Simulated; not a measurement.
Relaxation of BHN (intended: SMILES B=[N]; every atom displaced at random, sigma 0.40 A). Method: frozen-core CCSD(T)/def2-TZVP, unrestricted.

Input:
```yaml
crystal:
  periodic: [false, false, false]
  atoms:
    - { symbol: B, position_ang: [-0.0049, 0.3919, 0.4324] }
    - { symbol: N, position_ang: [1.1028, -0.1545, -0.2522] }
    - { symbol: H, position_ang: [-1.0979, -0.2374, -0.1802] }
basis:
  gaussian: { orbitals: def2-TZVP }
correlation:
  method: ccsd_t
scf:
  omitted_lower_state_checks: [cluster_reference, increment]
magnetization:
  spin_polarized: true
  initial_magnetization: 1
relax:
  f_tol: 0.004
  max_steps: 150
  escape_saddle: false
```

Output:

```
[...]
these checks for a lower state are left out or cut short: starts, cluster_reference, orbital_swaps, neighbouring_geometries, increment
integrals: 0.06 GiB planned
489 factors; integrals over basis functions are off by at most 4.5e-4 eV
mean field: 0.10 GiB planned
mean field -2167.71890725 eV, -79.6622005089 hartree, gradient 2.8e-6 eV, S^2 0.786881; 0 other end points of the search recorded, 0 dependent functions left out
2 core orbitals not correlated
reference -2167.71890725 eV, -79.6622005089 hartree; 5, 4 occupied and 61, 62 virtual orbitals, 489 factors
densities: 0.33 GiB planned
second order -6.66730581 eV of doubles, -0.00000000 eV of singles
coupled cluster: 0.24 GiB planned
cycle   1  -6.97510367 eV  change   -3.1e-1 eV  update   7.3e-2  0.17 s
cycle   2  -7.21221889 eV  change   -2.4e-1 eV  update   2.7e-2  0.13 s
cycle   3  -7.28389413 eV  change   -7.2e-2 eV  update   1.8e-2  0.18 s
cycle   4  -7.28087717 eV  change    3.0e-3 eV  update   7.7e-3  0.18 s
cycle   5  -7.28368145 eV  change   -2.8e-3 eV  update   3.7e-3  0.19 s
cycle   6  -7.28469935 eV  change   -1.0e-3 eV  update   1.4e-3  0.19 s
cycle   7  -7.28481176 eV  change   -1.1e-4 eV  update   4.4e-4  0.20 s
cycle   8  -7.28498555 eV  change   -1.7e-4 eV  update   1.8e-4  0.20 s
cycle   9  -7.28496898 eV  change    1.7e-5 eV  update   9.0e-5  0.14 s
cycle  10  -7.28497405 eV  change   -5.1e-6 eV  update   4.0e-5  0.12 s
cycle  11  -7.28499327 eV  change   -1.9e-5 eV  update   1.5e-5  0.13 s
cycle  12  -7.28499114 eV  change    2.1e-6 eV  update   6.1e-6  0.12 s
cycle  13  -7.28499507 eV  change   -3.9e-6 eV  update   2.0e-6  0.11 s
cycle  14  -7.28499382 eV  change    1.2e-6 eV  update   7.7e-7  0.11 s
cycle  15  -7.28499337 eV  change    4.6e-7 eV  update   2.5e-7  0.14 s
cycle  16  -7.28499354 eV  change   -1.7e-7 eV  update   9.2e-8  0.13 s
cycle  17  -7.28499348 eV  change    5.4e-8 eV  update   4.8e-8  0.13 s
cycle  18  -7.28499351 eV  change   -2.1e-8 eV  update   2.6e-8  0.16 s
cycle  19  -7.28499351 eV  change   -5.4e-9 eV  update   1.7e-8  0.17 s
cycle  20  -7.28499352 eV  change   -9.1e-9 eV  update   1.3e-8  0.16 s
cycle  21  -7.28499352 eV  change    1.4e-9 eV  update   1.0e-8  0.14 s
cycle  22  -7.28499352 eV  change    1.7e-9 eV  update   8.9e-9  0.13 s
cycle  23  -7.28499352 eV  change   -2.8e-9 eV  update   8.0e-9  0.14 s
cycle  24  -7.28499352 eV  change  -8.9e-10 eV  update   8.4e-9  0.13 s
cycle  25  -7.28499352 eV  change   -1.8e-9 eV  update   7.4e-9  0.14 s
cycle  26  -7.28499352 eV  change   -1.2e-9 eV  update   6.7e-9  0.15 s
coupled cluster: 0.29 GiB planned
cycle   1  -7.28499315 eV  update   8.2e-8  0.14 s
cycle   2  -7.28499314 eV  change    7.0e-9 eV  update   2.3e-8  0.13 s
cycle   3  -7.28499312 eV  change    2.4e-8 eV  update   8.7e-9  0.14 s
cycle   4  -7.28499311 eV  change    2.4e-9 eV  update   4.2e-9  0.12 s
cycle   5  -7.28499311 eV  change    1.4e-9 eV  update   1.9e-9  0.13 s
cycle   6  -7.28499311 eV  change   1.2e-10 eV  update  7.3e-10  0.14 s
perturbative tasks: 0 of 28560
perturbative tasks: 1428 of 28560
perturbative tasks: 2856 of 28560
perturbative tasks: 4284 of 28560
perturbative tasks: 5712 of 28560
perturbative tasks: 7140 of 28560
perturbative tasks: 8568 of 28560
perturbative tasks: 9996 of 28560
perturbative tasks: 11424 of 28560
perturbative tasks: 12852 of 28560
perturbative tasks: 14280 of 28560
perturbative tasks: 15708 of 28560
perturbative tasks: 17136 of 28560
perturbative tasks: 18564 of 28560
perturbative tasks: 19992 of 28560
perturbative tasks: 21420 of 28560
perturbative tasks: 22848 of 28560
perturbative tasks: 24276 of 28560
perturbative tasks: 25704 of 28560
perturbative tasks: 27132 of 28560
perturbative correction -0.31681307 eV, -0.0116426657 hartree
the calculation of the forces begins
densities: 0.43 GiB planned
relax step   7: F+E_penalty+E_count = -2175.32071344 eV  Δ(F+E_penalty+E_count) = -6.182e-6 eV  max|allowed force component| = 1.440e-3 eV/Å  Δτ_max = 0.0008 Å  (65 SCF iters, accepted)
these checks for a lower state are left out or cut short: cluster_reference, increment
integrals: 0.06 GiB planned
489 factors; integrals over basis functions are off by at most 4.5e-4 eV
mean field: 0.10 GiB planned
mean field evaluation 320: about -2167.7189 eV, gradient 2.9e-6 eV
mean field evaluation 352: about -2167.7189 eV, gradient 1.2e-6 eV
mean field evaluation 384: about -2166.6364 eV, gradient 3.0e0 eV
mean field -2167.71890725 eV, -79.6622005089 hartree, gradient 2.8e-6 eV, S^2 0.786881; 11 other end points of the search recorded, 0 dependent functions left out
2 core orbitals not correlated
reference -2167.71890725 eV, -79.6622005089 hartree; 5, 4 occupied and 61, 62 virtual orbitals, 489 factors
densities: 0.33 GiB planned
second order -6.66730581 eV of doubles, -0.00000000 eV of singles
coupled cluster: 0.24 GiB planned
cycle   1  -6.97510367 eV  change   -3.1e-1 eV  update   7.3e-2  0.20 s
cycle   2  -7.21221889 eV  change   -2.4e-1 eV  update   2.7e-2  0.18 s
cycle   3  -7.28389413 eV  change   -7.2e-2 eV  update   1.8e-2  0.18 s
cycle   4  -7.28087717 eV  change    3.0e-3 eV  update   7.7e-3  0.18 s
cycle   5  -7.28368145 eV  change   -2.8e-3 eV  update   3.7e-3  0.20 s
cycle   6  -7.28469935 eV  change   -1.0e-3 eV  update   1.4e-3  0.20 s
cycle   7  -7.28481176 eV  change   -1.1e-4 eV  update   4.4e-4  0.21 s
cycle   8  -7.28498554 eV  change   -1.7e-4 eV  update   1.8e-4  0.17 s
cycle   9  -7.28496897 eV  change    1.7e-5 eV  update   9.0e-5  0.20 s
cycle  10  -7.28497406 eV  change   -5.1e-6 eV  update   4.0e-5  0.21 s
cycle  11  -7.28499328 eV  change   -1.9e-5 eV  update   1.5e-5  0.19 s
cycle  12  -7.28499112 eV  change    2.2e-6 eV  update   6.1e-6  0.18 s
cycle  13  -7.28499505 eV  change   -3.9e-6 eV  update   2.0e-6  0.22 s
cycle  14  -7.28499382 eV  change    1.2e-6 eV  update   7.7e-7  0.22 s
cycle  15  -7.28499338 eV  change    4.4e-7 eV  update   2.5e-7  0.24 s
cycle  16  -7.28499353 eV  change   -1.5e-7 eV  update   9.1e-8  0.23 s
cycle  17  -7.28499350 eV  change    3.9e-8 eV  update   4.6e-8  0.22 s
cycle  18  -7.28499351 eV  change   -1.9e-8 eV  update   2.6e-8  0.24 s
cycle  19  -7.28499354 eV  change   -2.9e-8 eV  update   1.7e-8  0.22 s
cycle  20  -7.28499354 eV  change   7.0e-10 eV  update   1.4e-8  0.23 s
cycle  21  -7.28499354 eV  change   7.6e-10 eV  update   1.0e-8  0.21 s
cycle  22  -7.28499353 eV  change    7.2e-9 eV  update   1.1e-8  0.21 s
cycle  23  -7.28499353 eV  change    2.6e-9 eV  update   8.0e-9  0.20 s
cycle  24  -7.28499353 eV  change   -2.4e-9 eV  update   8.2e-9  0.21 s
cycle  25  -7.28499353 eV  change    2.2e-9 eV  update   7.1e-9  0.24 s
cycle  26  -7.28499353 eV  change   3.9e-10 eV  update   7.7e-9  0.23 s
cycle  27  -7.28499353 eV  change    1.0e-9 eV  update   6.9e-9  0.23 s
cycle  28  -7.28499353 eV  change   9.2e-11 eV  update   7.1e-9  0.21 s
coupled cluster: 0.29 GiB planned
cycle   1  -7.28499315 eV  update   8.4e-8  0.16 s
cycle   2  -7.28499314 eV  change    7.5e-9 eV  update   2.3e-8  0.17 s
cycle   3  -7.28499312 eV  change    2.5e-8 eV  update   9.0e-9  0.19 s
cycle   4  -7.28499311 eV  change    2.6e-9 eV  update   4.3e-9  0.20 s
cycle   5  -7.28499311 eV  change    1.3e-9 eV  update   1.9e-9  0.20 s
cycle   6  -7.28499311 eV  change   1.1e-10 eV  update  7.6e-10  0.20 s
perturbative tasks: 0 of 28560
perturbative tasks: 1428 of 28560
perturbative tasks: 2856 of 28560
perturbative tasks: 4284 of 28560
perturbative tasks: 5712 of 28560
perturbative tasks: 7140 of 28560
perturbative tasks: 8568 of 28560
perturbative tasks: 9996 of 28560
perturbative tasks: 11424 of 28560
perturbative tasks: 12852 of 28560
perturbative tasks: 14280 of 28560
perturbative tasks: 15708 of 28560
perturbative tasks: 17136 of 28560
perturbative tasks: 18564 of 28560
perturbative tasks: 19992 of 28560
perturbative tasks: 21420 of 28560
perturbative tasks: 22848 of 28560
perturbative tasks: 24276 of 28560
perturbative tasks: 25704 of 28560
perturbative tasks: 27132 of 28560
perturbative correction -0.31681307 eV, -0.0116426657 hartree
the calculation of the forces begins
densities: 0.43 GiB planned
mean field evaluation 416: about -2167.7189 eV, gradient 2.8e-6 eV
Total energy: -2175.32071344 eV, -79.9415617335 hartree
Atom 0 at    -0.047588    -0.001081     0.002342 Å, force     0.001345    -0.000034    -0.000137 eV/Å
Atom 1 at     1.268153     0.029038    -0.062141 Å, force    -0.001440    -0.000002     0.000105 eV/Å
Atom 2 at    -1.220565    -0.027957     0.059800 Å, force     0.000095     0.000035     0.000032 eV/Å
Dipole moment:    -0.565259    -0.012941     0.027701 e Å
Checks for a lower state left out: cluster_reference, increment
```

Vibrations at the relaxed geometry, end of the output:

```
perturbative tasks: 8568 of 28560
perturbative tasks: 9996 of 28560
perturbative tasks: 11424 of 28560
perturbative tasks: 12852 of 28560
perturbative tasks: 14280 of 28560
perturbative tasks: 15708 of 28560
perturbative tasks: 17136 of 28560
perturbative tasks: 18564 of 28560
perturbative tasks: 19992 of 28560
perturbative tasks: 21420 of 28560
perturbative tasks: 22848 of 28560
perturbative tasks: 24276 of 28560
perturbative tasks: 25704 of 28560
perturbative tasks: 27132 of 28560
perturbative correction -0.31690780 eV, -0.0116461468 hartree
the calculation of the forces begins
densities: 0.43 GiB planned
Total energy: -2175.32071517 eV, -79.9415617972 hartree
Atom 0 at    -0.047587    -0.001081     0.002342 Å, force     0.001342    -0.000022    -0.000123 eV/Å
Atom 1 at     1.268153     0.029038    -0.062141 Å, force    -0.001429    -0.000008     0.000097 eV/Å
Atom 2 at    -1.220565    -0.027958     0.059800 Å, force     0.000087     0.000030     0.000026 eV/Å
Dipole moment:    -0.565259    -0.012936     0.027706 e Å
Vibrations: 636.11 687.30 1580.35 2857.18 cm⁻¹, zero-point energy 0.357133 eV
Checks for a lower state left out: cluster_reference, increment
```

Outcome: the intended bonds are there; minimum. This linear structure has bending modes that are not degenerate, as happens for one component of a Π or Δ state; one real determinant describes such a state only in part. The multiplicity was held at 2; other spin states were not compared, and one may lie lower. Another start of this set ends 18.2 kcal/mol lower at this level (bonds 1 B–N, 1 H–N; C∞v). <S²> of the reference = 0.79. Bonds are judged by distance (1.2 times the sum of covalent radii, 1.32 for bridging hydrogen, 1.5 where pieces are held stiffly; atoms across a flat four-ring of two O, N, S or halogen bridges, and doubly bridged s-block atoms, are not joined).
